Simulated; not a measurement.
A nudged elastic band was laid between two geometries of C2H4BFO (9 atoms, charge 0, multiplicity 1).

All numbers below come from RKS B3LYP-D4/6-31G.

```yaml
movable_images: 7
climbing_image: yes
spring: 5.0 eV/Å²
optimiser: quadratic models (default)
start_path: through a guess of the saddle point
force_threshold: 0.05 eV/Å
iteration_limit: 60
end_points: relaxed
```

Initial state:

```xyz
9
Properties=species:S:1:pos:R:3
O -2.048 -0.488 0.662
C -0.798 -0.555 0.106
C 0.153 0.408 0.112
B 1.487 0.144 -0.561
F 2.466 1.115 -0.564
H -2.221 0.373 1.098
H -0.657 -1.523 -0.362
H -0.052 1.362 0.602
H 1.757 -0.882 -1.110
```

Final state:

```xyz
9
Properties=species:S:1:pos:R:3
O -2.035 -0.511 0.647
C -0.779 -0.547 0.102
C 0.150 0.439 0.127
B 1.508 0.247 -0.527
F 1.795 -0.956 -1.155
H -2.231 0.341 1.089
H -0.607 -1.504 -0.374
H -0.086 1.381 0.623
H 2.375 1.065 -0.548
```

**Question.** What changes between the two ends?

**Answer.** No bond is made or broken. The dihedral C2–C3–B4–F5 goes from -180 to 0°.

**Question.** What energy profile does the band end with?

**Answer.** It converged. The highest image is number 4 of 0 to 8, 0.53 eV above the first end and 0.51 eV above the last; the last end lies 0.02 eV above the first. A vibrational analysis at the climbing image gives one clearly imaginary mode, 267i cm⁻¹: a first-order saddle point. Limits of this set-up: no polarisation functions.

| image | path coordinate (Å) | energy (eV) | dihedral C2–C3–B4–F5 (°) |
| --- | --- | --- | --- |
| 0 | 0.00 | 0.00 | -180 |
| 1 | 0.51 | 0.07 | -157 |
| 2 | 1.02 | 0.25 | -135 |
| 3 | 1.53 | 0.44 | -113 |
| 4 | 2.04 | 0.53 | -91 |
| 5 | 2.56 | 0.44 | -69 |
| 6 | 3.08 | 0.25 | -46 |
| 7 | 3.60 | 0.08 | -23 |
| 8 | 4.11 | 0.02 | 0 |

**Question.** What is the geometry of the highest image?

**Answer.** 
```xyz
9
Properties=species:S:1:pos:R:3
O -1.999 -0.514 0.862
C -0.733 -0.615 0.310
C 0.072 0.393 -0.060
B 1.476 0.213 -0.680
F 2.591 0.176 0.126
H -2.277 0.417 0.984
H -0.475 -1.663 0.214
H -0.280 1.422 0.073
H 1.714 0.125 -1.847
```

**Question.** What are the harmonic wavenumbers there?

**Answer.** 267i, 152, 219, 417, 486, 567, 790, 859, 990, 1007, 1089, 1118, 1208, 1303, 1361, 1417, 1704, 2659, 3104, 3239, 3632 cm⁻¹.

Run time: 110 s on 1 thread of Intel(R) Xeon(R) Platinum 8488C (Sapphire Rapids), with other jobs on the host, peak memory 0.14 GiB.
